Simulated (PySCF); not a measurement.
Order these species by their calculated properties.

Species are written as SMILES; each is one conformer at its optimised geometry, gas phase, non-relativistic unless stated. Electronic properties by PySCF.

The conformers computed, where there is a choice (atom-mapped SMILES and torsion angles):
- `[CH3:1][CH2:2][CH2:3][S:4][S:5][CH3:6]`: C1–C2–C3–S4 180°, C2–C3–S4–S5 67°, C3–S4–S5–C6 90°
- `[CH3:1][C:2](=[O:3])[CH2:4][S:5][C:6]([F:7])([F:8])[F:9]`: C1–C2–C4–S5 -58°, C2–C4–S5–C6 -65°, C4–S5–C6–F7 -173°
- `[CH:1]#[C:2][CH2:3][S:4][CH2:5][CH3:6]`: C2–C3–S4–C5 -57°, C3–S4–C5–C6 -74°
- `[OH:1][CH2:2][c:3]1[cH:4][n:5][s:6][cH:7]1`: O1–C2–C3–C4 -130°, H–O1–C2–C3 60°
- `[CH3:1][S:2][CH2:3][C@@H:4]([CH3:5])[SH:6]`: C1–S2–C3–C4 74°, S2–C3–C4–C5 64°, H–S6–C4–C3 -67°

The conformers of `NC[SiH2]O[SiH2]O[SiH3]` aren't listed.

Problem. Rank by lowest singlet excitation, lowest first (TDDFT CAM-B3LYP/def2-SVPD at GFN2-xTB geometries).
A. `OCc1cnsc1`
B. `C[C@@H]1CCC1=S`
C. `CC#C[SiH2]Cl`
D. `CCCSSC`
E. `CC(=O)CSC(F)(F)F`
F. `C#CCSCC`

Solution. B (2.52 eV), E (4.36 eV), D (5.06 eV), F (5.28 eV), A (5.61 eV), C (5.84 eV).

Problem. Rank by HOMO–LUMO gap, highest first (CAM-B3LYP/def2-SVPD at GFN2-xTB geometries).
A. `CC(=O)CSC(F)(F)F`
B. `OCC1=CSN=C1`
C. `C[C@@H]1CCC1=S`
D. `CC#C[SiH2]Cl`

Solution. D (9.87 eV), A (8.91 eV), B (8.71 eV), C (6.74 eV).

Problem. Give the two extremes of that set in kcal/mol.

Solution. `C[C@@H]1CCC1=S`: 155 kcal/mol; `CC#C[SiH2]Cl`: 228 kcal/mol.

Problem. Rank by smallest rotational constant, highest first (GFN2-xTB).
A. `C1C[C@@H](C)C1=S`
B. `OCc1cnsc1`
C. `CC#C[SiH2]Cl`
D. `C#CCSCC`

Solution. A (1.689 GHz), D (1.598 GHz), B (1.230 GHz), C (1.084 GHz).

Problem. By how much do the two ends of that ranking differ?

Solution. By 0.605 GHz, between `C[C@@H]1CCC1=S` and `CC#C[SiH2]Cl`.

Problem. Rank by electronic spatial extent ⟨r²⟩ about the centre of nuclear charge, highest first (CAM-B3LYP/def2-SVPD at GFN2-xTB geometries).
A. `CC#C[SiH2]Cl`
B. `OCc1cnsc1`
C. `C[C@@H]1CCC1=S`
D. `CSC[C@@H](C)S`
E. `CCCSSC`
F. `C#CCSCC`
G. `CC(=O)CSC(F)(F)F`

Solution. G (1331 bohr²), E (1221 bohr²), D (1195 bohr²), A (1032 bohr²), B (921 bohr²), F (818 bohr²), C (747 bohr²).

Problem. Give the two extremes of that set in Å².

Solution. `C[C@@H]1CCC1=S`: 209 Å²; `CC(=O)CSC(F)(F)F`: 373 Å².

Problem. Rank by static isotropic polarisability, highest first (CAM-B3LYP/def2-SVPD at GFN2-xTB geometries).
A. `NC[SiH2]O[SiH2]O[SiH3]`
B. `CC#C[SiH2]Cl`
C. `CSC[C@@H](C)S`
D. `OCc1cnsc1`
E. `C[C@@H]1CCC1=S`

Solution. A (100.0 au), C (92.4 au), E (79.0 au), B (74.9 au), D (73.1 au).

Problem. Rank by HOMO energy, highest first (CAM-B3LYP/def2-SVPD at GFN2-xTB geometries).
A. `[SiH2](C#CC)Cl`
B. `C[C@@H]1CCC1=S`
C. `OCc1cnsc1`
D. `CCCSSC`

Solution. B (-7.64 eV), D (-8.06 eV), C (-8.84 eV), A (-9.28 eV).

Problem. By how much do the two ends of that ranking differ?

Solution. By 1.64 eV, between `C[C@@H]1CCC1=S` and `CC#C[SiH2]Cl`.

Run times: 8 timed runs behind this (TDDFT CAM-B3LYP/def2-SVPD; inputs of 10 to 18 atoms) needed 36 s to 1.9 min of wall time each (median 45 s), on one thread of various Arm Neoverse and Intel Xeon processors (where recorded). Some hosts were shared with other jobs, which can slow a run.
